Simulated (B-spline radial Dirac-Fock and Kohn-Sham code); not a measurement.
## Binding energies of Lr²⁸⁺

System: the Lr²⁸⁺ ion, [Xe] 4f14 5d7; nuclear rms radius 5.9465 fm (A = 266).

Method: Dirac-Fock (average of configuration) total-energy differences with a finite nucleus, the Breit interaction including its frequency dependence, and self-energy and vacuum-polarisation corrections. Computed with a radial finite-basis atomic code. No correlation. Energies are counted from the vacuum level. Subshells whose hole state is unreliable or did not converge are left out.

All terms are in eV, carry their sign (relaxation lowers the binding energy) and add up to the binding energy; ⟨r⟩ is the mean radius of the orbital in the initial state.

| subshell | −ε (Koopmans) | relaxation | Breit | self-energy | vacuum polarisation | binding energy | ⟨r⟩ (bohr) |
| --- | --- | --- | --- | --- | --- | --- | --- |
| K | 154968.8 | -103.12 | -718.99 | -550.59 | 164.81 | 153760.9 | 0.011 |
| L1 | 31117.2 | -56.02 | -95.50 | -98.00 | 28.97 | 30896.7 | 0.047 |
| L2 | 30138.2 | -62.89 | -158.41 | -15.05 | 5.22 | 29907.1 | 0.037 |
| L3 | 23302.5 | -53.98 | -75.99 | -9.12 | -0.79 | 23162.6 | 0.049 |
| M1 | 8798.8 | -27.15 | -20.14 | -23.02 | 6.93 | 8735.4 | 0.123 |
| M2 | 8348.1 | -29.06 | -33.47 | -4.18 | 1.39 | 8282.8 | 0.115 |
| M3 | 6711.7 | -24.42 | -15.15 | -2.57 | -0.25 | 6669.3 | 0.136 |
| M5 | 5716.0 | -27.02 | -9.57 | 0.54 | -0.26 | 5679.7 | 0.123 |
| N1 | 2983.0 | -8.66 | -5.24 | -6.45 | 1.96 | 2964.6 | 0.265 |
| N2 | 2770.8 | -8.97 | -8.68 | -1.06 | 0.39 | 2752.5 | 0.261 |
| N3 | 2311.4 | -6.93 | -3.49 | -0.64 | -0.09 | 2300.2 | 0.299 |
| N5 | 1899.0 | -6.96 | -1.72 | 0.20 | -0.08 | 1890.4 | 0.302 |
| N6 | 1464.1 | -8.08 | -0.63 | 0.38 | -0.07 | 1455.7 | 0.283 |
| N7 | 1441.3 | -7.77 | -0.08 | 0.30 | -0.07 | 1433.7 | 0.288 |
| O1 | 1252.2 | -1.45 | -1.59 | -1.93 | 0.59 | 1247.8 | 0.520 |
| O2 | 1156.0 | -1.44 | -2.50 | -0.30 | 0.11 | 1151.9 | 0.530 |
| O3 | 1019.7 | -1.04 | -0.98 | -0.18 | -0.03 | 1017.4 | 0.592 |
| O4,5 | 861.7 | -0.91 | -0.55 | 0.09 | -0.03 | 860.3 | 0.634 |

For the deepest level, K (1s), the Breit terms make up -0.468 % of the binding energy, QED -0.251 % and orbital relaxation -0.067 %.

Going to the tabulated ground configuration of the next ion removes an electron from O4,5 (5d), computed at 860.3 eV. NIST lists 852 ± 4 eV as the ionisation energy of this species (theoretical), -8.27 eV from the computed value. Where a p, d or f shell is open in either ion the computed value averages over both j values and all terms, while the table refers to the lowest levels; that difference holds spin-orbit splitting (largest in heavy or highly charged ions), term energies where several electrons share open shells, and correlation, and it can reach 10 % or more.
